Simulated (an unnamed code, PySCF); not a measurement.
This unnamed-code input computes a CAM-B3LYP/def2-TZVPD energy:

Unnamed-code input:
```yaml
crystal:
  periodic: [false, false, false]
  atoms:
    - {symbol: F, position_ang: [-0.22002645, -1.07656163, 0.55314274]}
    - {symbol: O, position_ang: [0.12486585, 1.04975779, -0.56703464]}
    - {symbol: H, position_ang: [1.05379305, 1.18859440, -0.36058135]}
    - {symbol: H, position_ang: [-0.07248177, 0.10239789, -0.08142613]}
basis:
  gaussian:
    orbitals: def2-TZVPD
hamiltonian:
  xc: {name: CAM-B3LYP}
total_charge: -1
output: {forces: true}
```

Q: Write an input for the same energy in PySCF and say what it gives.

A: 
```python
from pyscf import gto, scf, dft

mol = gto.M(
    atom='''
    F    -0.22002645   -1.07656163    0.55314274
    O     0.12486585    1.04975779   -0.56703464
    H     1.05379305    1.18859440   -0.36058135
    H    -0.07248177    0.10239789   -0.08142613
    ''',
    basis='def2-tzvpd',
    charge=-1,
    spin=0,
    verbose=4,
)

mf = dft.RKS(mol, xc='camb3lyp').density_fit(auxbasis='def2-universal-jkfit')
mf.grids.level = 3
mf.conv_tol = 1e-9
mf.max_cycle = 100
mf.max_memory = 1500
mf.kernel()
if not mf.converged:
    mf = mf.newton()
    mf.kernel(mf.make_rdm1())
mf.analyze()
```
It gives -176.36153 Eh, and the unnamed code -176.36149 Eh, a difference of 0.04 mEh, from the treatment of integrals and grids.

It need not be the lowest isomer of its formula.
